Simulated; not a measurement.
Gas-phase reaction R1 → P1 + P2, each structure at its B3LYP-D3(BJ)/def2-SVP stationary point, reached from a drawn start (curvature not checked).
R1, Cl3Fe (SMILES [Cl][Fe]([Cl])[Cl]) (charge 0, multiplicity 6):
```xyz
4

Fe    -0.00007     0.00001    -0.00218
Cl     2.15053    -0.00966    -0.00826
Cl    -1.06692     1.86737    -0.00099
Cl    -1.08353    -1.85772     0.01153
```
P1, Cl2Fe (SMILES [Cl][Fe][Cl]) (charge 0, multiplicity 5):
```xyz
3

Fe     0.00004     0.00000     0.00011
Cl     2.15173    -0.00356     0.00804
Cl    -2.15168     0.00357    -0.00816
```
P2: Cl atom, charge 0, multiplicity 2.

P less R. No zero-point or thermal terms; open shells are unrestricted; no spin–orbit coupling. The spin states of the d-block species are the ones drawn and need not be the lowest.

Frozen-core correlation throughout.

Codes used: unnamed code (Gaussian orbitals). No computed number here is a measurement.

PBE/def2-TZVPP gives 67.04 kcal/mol for the reaction energy.

Question: Predict the shift from PBE, with its sign, for: r2SCAN/def2-TZVPP, PBE0/def2-TZVPP, wB97M-V/def2-TZVPP, MP2/def2-QZVPP, CCSD(T)/def2-TZVPP.

Answer: r2SCAN/def2-TZVPP 0.29; PBE0/def2-TZVPP -14.02; wB97M-V/def2-TZVPP -18.12; MP2/def2-QZVPP -21.10; CCSD(T)/def2-TZVPP -16.14 kcal/mol. 1 of 5 lie above PBE; the widest gap is to MP2/def2-QZVPP.

The program is an electronic-structure code.
